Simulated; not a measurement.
**Nudged elastic band run: CH6BFO**

Input:

```yaml
crystal:
  periodic: [false, false, false]
  atoms:
    - { symbol: B, position_ang: [-0.110642, -0.44428, -0.377421] }
    - { symbol: F, position_ang: [0.108742, -0.088751, 0.916602] }
    - { symbol: O, position_ang: [0.952444, -0.898686, -1.107005] }
    - { symbol: H, position_ang: [1.763327, -0.900816, -0.558146] }
    - { symbol: C, position_ang: [-1.548054, -0.336268, -0.999032] }
    - { symbol: H, position_ang: [-2.249706, -1.005745, -0.469075] }
    - { symbol: H, position_ang: [-1.951994, 0.684749, -0.880254] }
    - { symbol: H, position_ang: [-1.562727, -0.597862, -2.067987] }
    - { symbol: H, position_ang: [0.535196, 2.935932, 1.94452] }
    - { symbol: H, position_ang: [0.419713, 2.225326, 1.731396] }
basis:
  gaussian: { orbitals: "6-31G*" }
hamiltonian:
  xc: pbe
neb:
  order_check: false
  images: 7
  f_tol: 0.03
  max_iterations: 60
  spring: 0.5
  final_atoms:
    - { symbol: B, position_ang: [0.16370808, 0.38346793, -0.47370137] }
    - { symbol: F, position_ang: [-0.34512149, 0.70288484, 2.14663219] }
    - { symbol: O, position_ang: [1.29287588, -0.38087545, -0.4820757] }
    - { symbol: H, position_ang: [1.08623837, -1.30604237, -0.72692194] }
    - { symbol: C, position_ang: [-1.28305444, -0.09587652, -0.85497047] }
    - { symbol: H, position_ang: [-1.35598494, -1.15487378, -1.16275605] }
    - { symbol: H, position_ang: [-1.94041865, 0.05180466, 0.02188501] }
    - { symbol: H, position_ang: [-1.70356994, 0.52885963, -1.66496636] }
    - { symbol: H, position_ang: [0.38676966, 1.55123057, -0.18658256] }
    - { symbol: H, position_ang: [0.05485649, 1.29301948, 1.51705524] }
  initial_path:
    images:
      - { positions_ang: [[-0.110642, -0.44428, -0.377421], [0.108742, -0.088751, 0.916602], [0.952444, -0.898686, -1.107005], [1.763327, -0.900816, -0.558146], [-1.548054, -0.336268, -0.999032], [-2.249706, -1.005745, -0.469075], [-1.951994, 0.684749, -0.880254], [-1.562727, -0.597862, -2.067987], [0.535196, 2.935932, 1.94452], [0.419713, 2.225326, 1.731396]] }
      - { positions_ang: [[-0.08304505, -0.32950945, -0.28006504], [0.09043411, -0.00973655, 1.10446178], [1.01559888, -0.70136239, -1.00751246], [1.69171948, -0.94594895, -0.60520674], [-1.51159318, -0.26416779, -0.93837966], [-2.18255933, -0.98566965, -0.45185034], [-1.95822235, 0.73362478, -0.79897392], [-1.47771201, -0.48388033, -2.01292059], [0.42962055, 2.57021089, 1.53243911], [0.34205789, 1.99003846, 1.59160586]] }
      - { positions_ang: [[-0.05544809, -0.2147389, -0.18270907], [0.07212621, 0.0692779, 1.29232155], [1.07875376, -0.50403878, -0.90801991], [1.62011197, -0.9910819, -0.65226747], [-1.47513237, -0.19206759, -0.87772733], [-2.11541266, -0.9655943, -0.43462569], [-1.9644507, 0.78250055, -0.71769385], [-1.39269701, -0.36989866, -1.95785418], [0.3240451, 2.20448977, 1.12035823], [0.26440278, 1.75475091, 1.45181572]] }
      - { positions_ang: [[-0.02785114, -0.09996834, -0.08535311], [0.05381832, 0.14829235, 1.48018133], [1.14190864, -0.30671518, -0.80852737], [1.54850445, -1.03621485, -0.69932821], [-1.43867155, -0.11996738, -0.81707499], [-2.04826598, -0.94551895, -0.41740103], [-1.97067905, 0.83137633, -0.63641377], [-1.30768202, -0.25591699, -1.90278777], [0.21846966, 1.83876866, 0.70827734], [0.18674767, 1.51946337, 1.31202558]] }
      - { positions_ang: [[-0.00025419, 0.01480221, 0.01200286], [0.03551043, 0.22730679, 1.66804111], [1.20506352, -0.10939157, -0.70903482], [1.47689694, -1.0813478, -0.74638895], [-1.40221073, -0.04786718, -0.75642265], [-1.98111931, -0.9254436, -0.40017638], [-1.97690739, 0.8802521, -0.5551337], [-1.22266703, -0.14193532, -1.84772135], [0.11289421, 1.47304755, 0.29619645], [0.10909256, 1.28417582, 1.17223544]] }
      - { positions_ang: [[0.04073638, 0.10696864, -0.1094232], [-0.05964755, 0.34620131, 1.78768888], [1.22701661, -0.17726254, -0.65229504], [1.3792323, -1.13752144, -0.7415222], [-1.37242166, -0.05986951, -0.78105961], [-1.82483572, -0.98280114, -0.59082129], [-1.96778521, 0.67314024, -0.41087902], [-1.34289276, 0.02576341, -1.80203261], [0.18136307, 1.49259331, 0.1755017], [0.09553354, 1.28638673, 1.25844039]] }
      - { positions_ang: [[0.08172694, 0.19913507, -0.23084926], [-0.15480553, 0.46509582, 1.90733665], [1.2489697, -0.24513351, -0.59555526], [1.28156765, -1.19369508, -0.73665545], [-1.34263259, -0.07187185, -0.80569656], [-1.66855213, -1.04015869, -0.78146621], [-1.95866302, 0.46602838, -0.26662434], [-1.46311848, 0.19346215, -1.75634386], [0.24983193, 1.51213906, 0.05480695], [0.08197452, 1.28859765, 1.34464534]] }
      - { positions_ang: [[0.12271751, 0.2913015, -0.35227531], [-0.24996351, 0.58399033, 2.02698442], [1.27092279, -0.31300448, -0.53881548], [1.18390301, -1.24986873, -0.7317887], [-1.31284351, -0.08387419, -0.83033352], [-1.51226854, -1.09751623, -0.97211113], [-1.94954084, 0.25891652, -0.12236967], [-1.58334421, 0.36116089, -1.71065511], [0.31830079, 1.53168482, -0.06588781], [0.0684155, 1.29080856, 1.43085029]] }
      - { positions_ang: [[0.16370808, 0.38346793, -0.47370137], [-0.34512149, 0.70288484, 2.14663219], [1.29287588, -0.38087545, -0.4820757], [1.08623837, -1.30604237, -0.72692194], [-1.28305444, -0.09587652, -0.85497047], [-1.35598494, -1.15487378, -1.16275605], [-1.94041865, 0.05180466, 0.02188501], [-1.70356994, 0.52885963, -1.66496636], [0.38676966, 1.55123057, -0.18658256], [0.05485649, 1.29301948, 1.51705524]] }
```

Command:

```bash
$ dft run input.yaml --threads 1 --pin off --max-ram 2048MiB --backend cpu --events-out ev --progress --plain --runs-dir out
```

Output, in part (warnings, iteration lines, the closing report on the highest movable image, with atoms numbered from 0):

```
NEB end point (image 0): max|allowed force component| = 8.789e-3 eV/Å (the criterion of neb.relax_end_points is 1.000e-2)
NEB end point (image 8): max|allowed force component| = 1.630e-2 eV/Å (the criterion of neb.relax_end_points is 1.000e-2)
NEB iter   1: max|band force component| = 1.571e1 eV/Å  barrier→ = 3.7121 eV  barrier← = 2.0582 eV  Δτ_max = 0.2000 Å  (231 SCF iters)
NEB iter   2: max|band force component| = 2.665e0 eV/Å  barrier→ = 2.5092 eV  barrier← = 0.8552 eV  Δτ_max = 0.2000 Å  (231 SCF iters)
NEB iter   3: max|band force component| = 1.301e0 eV/Å  barrier→ = 2.2791 eV  barrier← = 0.6251 eV  Δτ_max = 0.2000 Å  (213 SCF iters)
NEB iter   4: max|band force component| = 1.403e0 eV/Å  barrier→ = 2.1600 eV  barrier← = 0.5060 eV  Δτ_max = 0.1008 Å  (207 SCF iters)
NEB iter   5: max|band force component| = 1.308e0 eV/Å  barrier→ = 1.9674 eV  barrier← = 0.3134 eV  Δτ_max = 0.1006 Å  (197 SCF iters)
NEB iter   6: max|band force component| = 5.748e-1 eV/Å  barrier→ = 1.8554 eV  barrier← = 0.2014 eV  Δτ_max = 0.1899 Å  (198 SCF iters)
NEB iter   7: max|band force component| = 1.336e0 eV/Å  barrier→ = 1.7557 eV  barrier← = 0.1017 eV  Δτ_max = 0.0947 Å  (193 SCF iters)
NEB iter   8: max|band force component| = 4.438e-1 eV/Å  barrier→ = 1.7260 eV  barrier← = 0.0720 eV  CI = image 5  Δτ_max = 0.0981 Å  (199 SCF iters)
NEB iter   9: max|band force component| = 1.005e0 eV/Å  barrier→ = 1.7835 eV  barrier← = 0.1295 eV  CI = image 5  Δτ_max = 0.0482 Å  (196 SCF iters)
NEB iter  10: max|band force component| = 3.664e-1 eV/Å  barrier→ = 1.8338 eV  barrier← = 0.1799 eV  CI = image 5  Δτ_max = 0.0965 Å  (201 SCF iters)
NEB iter  11: max|band force component| = 5.207e-1 eV/Å  barrier→ = 1.9591 eV  barrier← = 0.3051 eV  CI = image 5  Δτ_max = 0.0961 Å  (198 SCF iters)
NEB iter  12: max|band force component| = 8.269e-1 eV/Å  barrier→ = 2.0265 eV  barrier← = 0.3725 eV  CI = image 5  Δτ_max = 0.0962 Å  (194 SCF iters)
NEB iter  13: max|band force component| = 1.068e0 eV/Å  barrier→ = 2.0498 eV  barrier← = 0.3958 eV  CI = image 5  Δτ_max = 0.1910 Å  (195 SCF iters)
NEB iter  14: max|band force component| = 5.716e-1 eV/Å  barrier→ = 2.1160 eV  barrier← = 0.4620 eV  CI = image 5  Δτ_max = 0.1984 Å  (189 SCF iters)
NEB iter  15: max|band force component| = 8.123e-1 eV/Å  barrier→ = 2.1259 eV  barrier← = 0.4719 eV  CI = image 5  Δτ_max = 0.0999 Å  (197 SCF iters)
NEB iter  16: max|band force component| = 7.374e-1 eV/Å  barrier→ = 2.1454 eV  barrier← = 0.4915 eV  CI = image 5  Δτ_max = 0.1000 Å  (196 SCF iters)
NEB iter  17: max|band force component| = 5.659e-1 eV/Å  barrier→ = 2.1750 eV  barrier← = 0.5210 eV  CI = image 5  Δτ_max = 0.0742 Å  (195 SCF iters)
NEB iter  18: max|band force component| = 4.568e-1 eV/Å  barrier→ = 2.2018 eV  barrier← = 0.5478 eV  CI = image 5  Δτ_max = 0.0943 Å  (200 SCF iters)
NEB iter  19: max|band force component| = 3.435e-1 eV/Å  barrier→ = 2.2236 eV  barrier← = 0.5696 eV  CI = image 5  Δτ_max = 0.0720 Å  (197 SCF iters)
NEB iter  20: max|band force component| = 2.576e-1 eV/Å  barrier→ = 2.2335 eV  barrier← = 0.5796 eV  CI = image 5  Δτ_max = 0.0706 Å  (196 SCF iters)
NEB iter  21: max|band force component| = 2.290e-1 eV/Å  barrier→ = 2.2356 eV  barrier← = 0.5817 eV  CI = image 5  Δτ_max = 0.0751 Å  (200 SCF iters)
NEB iter  22: max|band force component| = 1.694e-1 eV/Å  barrier→ = 2.2346 eV  barrier← = 0.5807 eV  CI = image 5  Δτ_max = 0.1000 Å  (195 SCF iters)
NEB iter  23: max|band force component| = 2.117e-1 eV/Å  barrier→ = 2.2330 eV  barrier← = 0.5790 eV  CI = image 5  Δτ_max = 0.0501 Å  (195 SCF iters)
NEB iter  24: max|band force component| = 1.079e-1 eV/Å  barrier→ = 2.2320 eV  barrier← = 0.5780 eV  CI = image 5  Δτ_max = 0.0502 Å  (199 SCF iters)
NEB iter  25: max|band force component| = 1.250e-1 eV/Å  barrier→ = 2.2314 eV  barrier← = 0.5774 eV  CI = image 5  Δτ_max = 0.0251 Å  (202 SCF iters)
NEB iter  26: max|band force component| = 8.955e-2 eV/Å  barrier→ = 2.2310 eV  barrier← = 0.5770 eV  CI = image 5  Δτ_max = 0.0251 Å  (204 SCF iters)
NEB iter  27: max|band force component| = 5.574e-2 eV/Å  barrier→ = 2.2308 eV  barrier← = 0.5769 eV  CI = image 5  Δτ_max = 0.0250 Å  (205 SCF iters)
NEB iter  28: max|band force component| = 4.153e-2 eV/Å  barrier→ = 2.2308 eV  barrier← = 0.5768 eV  CI = image 5  Δτ_max = 0.0250 Å  (199 SCF iters)
NEB iter  29: max|band force component| = 2.608e-2 eV/Å  barrier→ = 2.2308 eV  barrier← = 0.5768 eV  CI = image 5  Δτ_max = 0.0000 Å  (378 SCF iters)
Total energy: -6567.51527453 eV, -241.3517347174 hartree
Atom 0 at     0.045633     0.308014    -0.024283 Å, force    -0.001256    -0.007585    -0.000051 eV/Å
Atom 1 at     0.063306    -0.366705     1.549895 Å, force     0.000108     0.004259    -0.004925 eV/Å
Atom 2 at     1.292494     0.164566    -0.604359 Å, force    -0.000941    -0.002274     0.000766 eV/Å
Atom 3 at     1.237479    -0.414599    -1.387267 Å, force    -0.000452     0.001724     0.000327 eV/Å
Atom 4 at    -1.338127    -0.033681    -0.704689 Å, force     0.006178     0.000992     0.000510 eV/Å
Atom 5 at    -2.195434     0.160293    -0.039697 Å, force    -0.002208     0.000112     0.001078 eV/Å
Atom 6 at    -1.489522     0.556469    -1.626500 Å, force    -0.001035     0.000369     0.000327 eV/Å
Atom 7 at    -1.382150    -1.102708    -0.985930 Å, force     0.000251    -0.000191    -0.000287 eV/Å
Atom 8 at     0.042541     1.501224     0.599570 Å, force    -0.000480     0.003466     0.001867 eV/Å
Atom 9 at     0.080078     0.800726     1.356859 Å, force    -0.000165    -0.000871     0.000389 eV/Å
Dipole moment:    -0.155765     0.023223    -0.274109 e Å
```

The run converged. The profile has 2 maxima (images 5, 7) with wells between them (image 6): this band takes more than one step, which may be the mechanism or a detour left from its start path. Neighbouring images differ by up to 1.9 eV, so the band resolves the path poorly. Another band between the same ends (7 images) ends at a top of the same energy, where a vibrational analysis finds 1 clearly imaginary mode. The orbitals stay closed-shell, which can raise the energy where a bond breaks towards radicals; this wasn't checked here.

Final band (atoms are numbered from 1 in the order of the input):

```tsv
image	path coordinate (Å)	energy (eV)	B1–F2 (Å)	H9–H10 (Å)	B1–H9 (Å)
0	0.00	0.00	1.36	0.75	4.15
1	1.18	0.01	1.36	0.75	3.84
2	2.35	0.03	1.36	0.75	3.52
3	3.50	0.32	1.35	0.75	2.54
4	4.66	0.35	1.36	0.75	2.31
5	5.82	2.23	1.71	1.03	1.35
6	7.41	1.65	2.71	1.76	1.22
7	8.99	1.70	2.59	1.79	1.22
8	10.58	1.65	2.69	1.75	1.22
```

Time of the run: 6.6 min on 1 thread of Arm Neoverse V1, with other jobs on the host, peak memory 0.13 GiB.
